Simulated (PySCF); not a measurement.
These 3 structures share the formula C6H6N2S. Method: PBE0-D3(BJ)/def2-SVP geometry optimisation, gas phase (PySCF). One conformer each; no zero-point energy, no entropy. No frequencies were run at this level. Point groups hold within 0.08 Å.

Question: Rank from lowest to highest electronic energy at this level (kcal/mol).
A. `Nc1csc2cc[nH]c12`
B. `[NH2:1][C:2](=[S:3])[c:4]1[cH:5][cH:6][n:7][cH:8][cH:9]1` with H–N1–C2–S3 -2° and -169°, N1–C2–C4–C5 -151°
C. `[NH2:1][C:2](=[S:3])[c:4]1[cH:5][cH:6][cH:7][n:8][cH:9]1` with N1–C2–C4–C5 154°

Answer: C (0.0), B (1.0), A (8.2).

As drawn, the lowest has a C=S bond, which the highest lacks. Neighbours under 2.5 kcal/mol apart (NC(=S)c1cccnc1 and NC(=S)c1ccncc1) can change places with a better method, another conformer or zero-point energy.

| SMILES | E (Eh) | E rel (kcal/mol) | dipole (D) | point group | A, B, C (MHz) |
| --- | --- | --- | --- | --- | --- |
| NC(=S)c1cccnc1 | -739.05698 | 0.0 | 2.49 | C1 | 3168, 946.3, 749.2 |
| NC(=S)c1ccncc1 | -739.05546 | 1.0 | 3.87 | C1 | 3191, 931.8, 745.8 |
| Nc1csc2cc[nH]c12 | -739.04384 | 8.2 | 3.50 | – | 2096, 1615, 913.8 |

Question: As an exercise, what shares would exp(−E/RT) give at 2000 K from these electronic energies alone (no entropy, no degeneracies)?

Answer: RT = 3.974 kcal/mol: NC(=S)c1cccnc1 52.3 %, NC(=S)c1ccncc1 41.1 %, Nc1csc2cc[nH]c12 6.6 %.

Timing: 3 timed runs behind this (PBE0-D3(BJ)/def2-SVP geometry optimisation; inputs of 15 atoms) took 64 s to 3 min of wall time each, on one thread of Arm Neoverse N1 (where recorded). Some hosts were shared with other jobs, which can slow a run.
